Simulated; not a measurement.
## Ligand exchange: C3H9BO2 + C2H8BN → C2H7BO2 + C3H10BN

Species: C3H9BO2 `CC(C)B(O)O`, singlet; C2H8BN `BN(C)C`, singlet; C2H7BO2 (ethylboronic acid) `CCB(O)O`, singlet; C3H10BN `CBN(C)C`, singlet. The partners trade CH3 for H: C–CH3 and B–H bonds give way to C–H and B–CH3.

Shapes, held fixed at every level: PBE0-D4/def2-TZVP. Flexible molecules stand in one conformer, not always the lowest. Programs: an electronic-structure code. Electronic energies: no zero-point or thermal term.

Task: Estimate ΔE of this reaction.

Result: The highest level, CCSD(T)/CBS estimate, gives ΔE = -41.0 kJ/mol; the levels span -46.4 to -39.7. The column of differences is taken from that level and isn't an error. No measured value is set beside it here. The CBS estimate extrapolates MP2 from def2-TZVPP and def2-QZVPP and adds CCSD(T) − MP2 in the triple-zeta set, cores frozen.

```
               level                    kind  ΔE (kJ/mol)  less CCSD(T)/CBS estimate
   PBE-D4/def2-TZVPP                     GGA        -45.7                       -4.7
r2SCAN-D4/def2-TZVPP                meta-GGA        -46.4                       -5.4
 B3LYP-D4/def2-TZVPP           global hybrid        -43.6                       -2.6
  wB97M-V/def2-TZVPP  range-separated hybrid        -43.1                       -2.1
   B2PLYP/def2-TZVPP           double hybrid        -43.6                       -2.6
      MP2/def2-TZVPP     perturbation theory        -39.7                       +1.3
CCSD(T)/CBS estimate   coupled cluster or CI        -41.0                        0.0
```

Time and hardware: 27 of the runs behind this (inputs of 12 to 15 atoms) took 2.1 s to 5 min of wall time each (median 9.5 s), on 2 to 4 threads of AMD EPYC 7R13 or Intel Xeon at 2.5 GHz (where recorded), plus one NVIDIA H100 GPU for 8 of the runs. Some hosts and some GPUs were shared, so the times are rough. The program was a development build.
